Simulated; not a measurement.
`OC#[C][GeH3]`, charge 0, multiplicity 1.

(1) Give a relaxed structure at PBE0-D4/def2-TZVP. (Estimate.)

Results:

(1) The program gave:
Cartesian coordinates in Å:
```
O 2.326 -0.991 1.244
C 1.252 -0.533 0.674
C 0.237 -0.078 0.206
Ge -1.347 0.633 -0.532
H 2.851 -1.497 0.613
H -1.507 0.105 -1.965
H -2.549 0.195 0.316
H -1.263 2.166 -0.554
```
Point group Cs.

Wall-clock times of runs on this molecule (8 atoms): PBE0-D4/def2-TZVP relaxation, 25 s; PBE0-D4/def2-TZVP vibrational analysis, 2.1 min. They ran on 2 threads of Arm Neoverse V2. The hosts were shared, and the program was a development build.
